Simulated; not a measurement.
Reaction (ligand exchange at the Nb–F bond): `[CH3][Nb](=[NH])([F])[F]` + NH₃ → `[CH3][Nb](=[NH])([NH2])[F]` + H–F

Program: an electronic-structure code. Geometries: PBE0-D4/def2-TZVP. ΔE: electronic, gas phase. CBS: MP2 limit from def2 TZ/QZ plus the TZ coupled-cluster correction, frozen cores. This one scheme is used for every species. Functionals use def2-TZVPP. Elements past krypton have def2 core potentials. For Nb outer-core shells are correlated without core-valence functions, which leaves a few kJ/mol of doubt a bond. Each species was taken in one conformer, which may not be the lowest.

Problem. Is it downhill or uphill in electronic energy at CCSD(T)/CBS, and by how much? (Estimate.)

Solution. The calculation gave: Uphill: ΔE = +72.7 kJ/mol.

Problem. What do these levels give: revPBE-D4, BHLYP-D4, PBE0, SCS-MP2/def2-TZVPP, CCSD(T)/def2-TZVPP, CCSD/CBS(def2)? (Best estimate.)

Solution. Computed: revPBE-D4 82.3, BHLYP-D4 84.7, PBE0 84.6, SCS-MP2/def2-TZVPP 76.2, CCSD(T)/def2-TZVPP 74.8, CCSD/CBS(def2) 75.4 kJ/mol.

Largest T1 diagnostic among the species: 0.020, so the coupled-cluster value is less sure than usual.

From BLYP to BHLYP (50 % exact exchange), in def2-TZVPP and without D4, ΔE moves by −4.8 kJ/mol. At CCSD(T), def2-SVP lies +10.3 kJ/mol from the extrapolated value and def2-TZVPP +2.1 kJ/mol. Leaving LDA and LC-ωPBE aside and taking each functional with its dispersion term where it has one, the values, not all of them listed here, spread over 17.6 kJ/mol, from PBE-QIDH to B97M-V. LDA lies −10.0 kJ/mol from PBE without D4.

Wall times of runs on species here (2 to 11 atoms): revPBE-D4/def2-TZVPP single point (4 runs), 0.15 to 2.5 s each; LC-wPBE/def2-TZVPP single point (2 runs), 0.75 to 3.1 s each; CCSD(T)/def2-SVP single point (4 runs), 0.15 to 16 s each; CCSD(T)/def2-TZVPP single point (4 runs), 0.25 s to 6.6 min each. They ran on 2 to 4 threads of various AMD EPYC, Arm Neoverse and Intel Xeon processors (where recorded). Some hosts were shared, so the times are rough. The program was a development build.
